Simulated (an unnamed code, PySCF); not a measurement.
B2(mu-H)2(Me)4 (C4H14B2), SMILES CBC.CBC (of the two monomers; the molecule is their bridged dimer), neutral, multiplicity 1.

The structure is a stationary point at B3LYP-D3(BJ)/def2-SVP. The isomer is the one that the SMILES or the coordinates give; other isomers of the formula were not compared.

Vertical ionisation energy (IE) and electron affinity (EA) in eV. Rows of orbital energies are one-electron estimates. Where ΔSCF, EOM or ADC give a negative EA the extra electron is unbound and the value depends on the basis.

```json
[
 {"level": "−ε(HOMO), −ε(LUMO), CAM-B3LYP/def2-TZVP (PySCF)", "IE": "9.95", "EA": "-1.12"},
 {"level": "ΔSCF, CAM-B3LYP/def2-SVPD (unnamed code), final states of multiplicity 2 and 2", "IE": "…", "EA": "…"}
]
```

Task: Fill in the missing entries. (An estimate is asked for; the answer gives what the named calculation found.)

Result: 
- ΔSCF, CAM-B3LYP/def2-SVPD (unnamed code), final states of multiplicity 2 and 2, IE: 10.69
- ΔSCF, CAM-B3LYP/def2-SVPD (unnamed code), final states of multiplicity 2 and 2, EA: -1.23

Task: What vertical singlet–triplet gap does ΔSCF give with CAM-B3LYP/def2-SVPD (unnamed code)? (Estimate from the structure and the level; the computed values follow.)

Result: 7.20 eV (triplet above singlet where positive).
